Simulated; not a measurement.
The numbers below are computed, except where a source is named.
Pu V, 90 electrons, occupied as [Hg] 5f4 6p5.75 7s0.25 (fractional occupations, a model configuration). Level of theory: scalar-relativistic Kohn-Sham, revPBE, spin-polarised, spherical densities, point nucleus; open shells are filled with parallel spins first (spin-orbit coupling, left out, can overturn this in heavy ions) (a radial shooting solver on a logarithmic mesh with Libxc functionals).

Radial electron density D(r) = 4 pi r^2 rho(r):

r (bohr)   D(r) (e/bohr)  spin D(r)
0.0006209          13.49   0.000140
0.0008483          20.32   0.000209
0.001159           30.11   0.000306
0.001571           43.25   0.000433
0.002146           60.90   0.000596
0.002931           82.34   0.000782
0.003973           104.8   0.000965
0.005427           125.1    0.00113
0.007414           136.1    0.00131
0.01005            134.0    0.00169
0.01373            123.2    0.00276
0.01875            121.4    0.00493
0.02542            144.4    0.00718
0.03472            179.0    0.00591
0.04744            180.5  -0.000612
0.06429            151.5    0.00578
0.08783            158.3     0.0790
0.12               178.9      0.295
0.1626             133.2      0.680
0.2222             114.6      0.992
0.3035             128.1      0.579
0.4113             75.52   -0.00501
0.562              43.95      0.969
0.7677             35.83       3.13
1.04               19.96       3.95
1.421              11.49       2.69
1.942              5.054       1.01
2.632              1.112      0.295
3.595             0.1404     0.0888
4.912            0.01263     0.0119
6.657          0.0003604   0.000359

D(r) has 4 maxima, at r = 0.00816, 0.0411, 0.115, 0.282 bohr, and minima at 0.0166, 0.0725, 0.202 bohr, inside which lie 1.83, 10.82, 30.11 electrons.

The run behind this took 0.39 s (wall time) on one thread (processor not recorded).
